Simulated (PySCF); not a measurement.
SiGe2H7SOF

SiGe2H7SOF is a small molecule, neutral, singlet. The structure, one conformer, was relaxed in the gas phase by PBE0-D3(BJ)/def2-SVP. No frequency run checks that it is a minimum.

SMILES: [F][Ge]([SiH3])([SH])[O][GeH3]

Coordinates in Å:
```
Ge1    -0.158    0.642    0.013
Si2     1.049    1.821    1.698
O3      0.703   -0.832   -0.394
Ge4     0.053   -2.281   -1.232
F5     -0.250    1.583   -1.459
S6     -2.304    0.187    0.421
H7      1.746    2.975    1.060
H8      0.080    2.299    2.725
H9      2.032    0.879    2.306
H10     1.290   -2.975   -1.819
H11    -0.924   -1.843   -2.338
H12    -0.650   -3.173   -0.195
H13    -2.656    0.702   -0.779
```

Shieldings: GIAO PBE0/pcSseg-1. Shifts are against computed references at the same level: H TMS (σ 31.27 ppm), Si TMS (σ 352.0 ppm). Core levels by delta-SCF with SCAN, pcX-2 on the ionised atom and pcseg-1 elsewhere, spin-free X2C (2p3/2 is the spin-free 2p value less a third of a first-order spin-orbit splitting); from the vacuum level, for chosen atoms.

Problem. Give the shieldings and core levels atom by atom.

Solution. 
```tsv
atoms	bonded to	σ (ppm)	δ (ppm)	core level (eV)
Ge1	1 F + 1 O + 1 S + 1 Si	1227.0	-	-
Si2	1 Ge + 3 H	441.5	-89.5	2p3/2 107.14
O3	2 Ge	247.2	-	1s 537.03
Ge4	1 O + 3 H	1418.3	-	-
F5	1 Ge	295.2	-	1s 690.95
S6	1 Ge + 1 H	645.3	-	2p3/2 169.20
H7 H8 H9	1 Si	27.39	3.88	-
H10 H11 H12	1 Ge	26.08	5.19	-
H13	1 S	29.70	1.57	-
```

Values are those of this one static structure, with the three H of a rotating XH3 group averaged; atoms that internal rotation interchanges would show their mean in an NMR spectrum.

Problem. By CAM-B3LYP/def2-SVPD (TDDFT singlets, Tamm-Dancoff triplets, ionisation by delta-SCF), where does absorption start, and what does vertical ionisation take?

Solution. The lowest singlet lies at 5.76 eV (f 0.011), the strongest of the first 6 at 6.03 eV (f 0.058), the lowest triplet at 5.37 eV; vertical ionisation takes 9.80 eV.

Shieldings and excitations lack spin-orbit coupling, which matters at and next to atoms heavier than Zn.

Cost: 3 timed runs behind this (inputs of 13 atoms) took 56 s to 8.8 min of wall time each, on one thread of Arm Neoverse N1. Of these: PBE0/pcSseg-1 NMR shielding, 56 s; TDDFT CAM-B3LYP/def2-SVPD, 8.8 min. This isn't a like-for-like benchmark. The hosts were shared with other jobs, which can slow a run.
